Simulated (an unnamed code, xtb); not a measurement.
One start relaxed at several levels (xtb for GFN2-xTB, else the unnamed code in def2-TZVP; the unnamed code runs restricted): C2H11NSi2 (intended: SMILES NCC[SiH2][SiH3]), bond C3-H11 stretched by 1.4 A.

```xyz
16

N      0.7680    -0.8080     1.9739
C     -0.4936    -0.3653     1.3858
C     -0.6921    -0.9737    -0.0047
Si     0.5927    -0.3729    -1.2367
Si     0.3774     1.8261    -1.5699
H      0.8831    -0.3143     2.8884
H      0.6866    -1.8274     2.1942
H     -1.3388    -0.6731     2.0408
H     -0.5047     0.7443     1.3168
H     -0.6418    -2.0814     0.0565
H     -2.9615    -0.3371    -0.8690
H      1.9426    -0.6667    -0.7334
H      0.3923    -1.0694    -2.5158
H      1.3537     2.2657    -2.5775
H     -0.9847     2.1146    -2.0426
H      0.6208     2.5387    -0.3070
```
Charge 0, spin multiplicity 1.

Bonds are judged by distance (1.2 times the sum of covalent radii, 1.32 for bridging hydrogen, 1.5 where pieces are held stiffly; atoms across a flat four-ring of two O, N, S or halogen bridges, and doubly bridged s-block atoms, are not joined).

```
level         first stationary point  lowering from it (kcal/mol)  final structure  point group  C–C bonds (Å)  C–N bonds (Å)  C–Si bonds (Å)  lowest mode (cm⁻¹)  rough cost (core-s, shared machine)
------------  ----------------------  ---------------------------  ---------------  -----------  -------------  -------------  --------------  ------------------  -----------------------------------
GFN2-xTB                     minimum                          0.0       same bonds           C1          1.519          1.456           1.911                  30                                    -
PBE                          minimum                          0.0       same bonds           C1          1.530          1.468           1.906                  55                                  700
B3LYP (VWN5)                 minimum                          0.0       same bonds           C1              ?              ?               ?                  56                                 2000
```

Q: Estimate the withheld B3LYP (VWN5) entries.

A: 
- B3LYP (VWN5), C–C bonds (Å): 1.529
- B3LYP (VWN5), C–N bonds (Å): 1.465
- B3LYP (VWN5), C–Si bonds (Å): 1.901

GFN2-xTB: Another start of this set ends 29.9 kcal/mol lower at this level ([SiH3]CCN[SiH3]; C1).
PBE: Another start of this set ends 4.93 kcal/mol lower at this level ([SiH3]CCN[SiH3]; C1).
B3LYP (VWN5): Another start of this set ends 9.93 kcal/mol lower at this level ([SiH3]CCN[SiH3]; C1).
